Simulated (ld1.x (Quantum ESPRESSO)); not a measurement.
## How hard is this Ti TM potential?

ld1.x (Quantum ESPRESSO) 7.5 input, shortened:

```
&input
   title='Ti', zed=22., rel=1, dft='PBE', iswitch=3,
   config='[Ar] 3d3 4s1 4p0'
 /
 &inputp
   pseudotype=2, tm=.true., lloc=1,
   nlcc=.true., rcore=1.10
 /
3
3S  1  0   2.00   0.00  1.55  1.55  0.0
3D  3  2   3.00   0.00  2.65  2.65  0.0
3P  2  1   6.00   0.00  1.10  1.10  0.0
 &test
   configts(1)='3s2 3p6 3d3 4s1 4p0'
 /
```

Occupied shells without a wave of their own: 4s. They enter only through the test configuration that unscreens the potential, and ld1.x also counts them in the model core charge.

The pseudo-atom Hamiltonian at the reference potential is diagonalised in spherical Bessel functions j_l(qr) that vanish at 20 bohr, with q² up to the cutoff. All-electron valence levels (Ry): 3s -4.3601, 4s -0.2741, 3d -0.1408, 3p -2.6242, 4p -0.0821.

Problem. How do the lowest levels (Ry) of each channel move with the cutoff, and are there ghosts?

Solution.

| cutoff (Ry) | s #1 | s #2 | d #1 | p #1 | p #2 | p #3 | f #1 | Σ f·Δε (mRy) |
| --- | --- | --- | --- | --- | --- | --- | --- | --- |
| 8 | -4.2522 | -0.2672 | 0.0349 | -1.5015 | -0.0427 | 0.0613 | 0.0983 | 7497.8 |
| 12 | -4.3146 | -0.2829 | 0.0299 | -2.0171 | -0.0596 | 0.0527 | 0.0983 | 4248.5 |
| 18 | -4.3198 | -0.2852 | -0.0318 | -2.4212 | -0.0737 | 0.0469 | 0.0983 | 1626.4 |
| 30 | -4.3497 | -0.2854 | -0.1341 | -2.6083 | -0.0815 | 0.0441 | 0.0983 | 136.8 |
| 40 | -4.3581 | -0.2855 | -0.1406 | -2.6167 | -0.0821 | 0.0440 | 0.0983 | 50.0 |
| 50 | -4.3584 | -0.2855 | -0.1407 | -2.6173 | -0.0821 | 0.0439 | 0.0983 | 46.0 |
| 60 | -4.3590 | -0.2856 | -0.1407 | -2.6194 | -0.0821 | 0.0439 | 0.0983 | 32.0 |
| 80 | -4.3600 | -0.2856 | -0.1408 | -2.6233 | -0.0822 | 0.0439 | 0.0983 | 6.1 |
| 110 | -4.3601 | -0.2856 | -0.1408 | -2.6241 | -0.0823 | 0.0439 | 0.0983 | 1.1 |
| 140 | -4.3601 | -0.2857 | -0.1408 | -2.6242 | -0.0823 | 0.0439 | 0.0983 | 0.7 |
| 180 | -4.3601 | -0.2857 | -0.1408 | -2.6243 | -0.0823 | 0.0439 | 0.0983 | 0.1 |
| 400 | -4.3601 | -0.2857 | -0.1408 | -2.6243 | -0.0823 | 0.0439 | 0.0983 | 0.0 |

Result: no extra level below or beside the all-electron valence levels (s, d, p, f tested); 10 mRy is reached at 80 Ry and 1 mRy at 140 Ry.

ld1.x takes every shell without a wave as core, so the model core holds the 4s electrons as well and exchange and correlation see them twice. This cancels in the reference configuration, but the file is broken for other ones, and its errors say nothing about a proper core correction. Its largest configuration-test error is -652 meV.

The calculation behind this took 2.6 s on one thread (processor not recorded).
